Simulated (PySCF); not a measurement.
CAuClO, charge +1, doublet, geometry from GFN2-xTB (such geometries of metal compounds can be far from the true shape) (the multiplicity is a formal guess) (core potentials on Au).

The PySCF input:
```python
from pyscf import gto, scf, dft

mol = gto.M(
    atom='''
Au    0.00239240   -0.01334767    0.01704058
Cl   -0.20516636    1.64805585   -1.49815509
O     0.27817419   -2.28166469    2.03471600
C     0.17890579   -1.45152763    1.30745039
''',
    basis='def2-sv(p)',
    ecp={'Au': 'def2-sv(p)'},
    charge=1,
    spin=1,
    verbose=4,
)

mf = dft.UKS(mol)
mf.xc = 'b3lyp'
mf.kernel()
mf.analyze()
```

**Question.** Predict the <S^2> from PySCF with B3LYP/def2-SV(P).

**Answer.** 0.752

**Question.** What number of basis functions does B3LYP/def2-SV(P) give?

**Answer.** 71

**Question.** Estimate the nuclear repulsion energy that B3LYP/def2-SV(P) returns for this input.

**Answer.** 182.5123 Eh

**Question.** Predict the total energy from B3LYP/def2-SV(P).

**Answer.** -708.770314 Ha

These values belong to the state on which the SCF converged, which isn't shown to be the lowest.
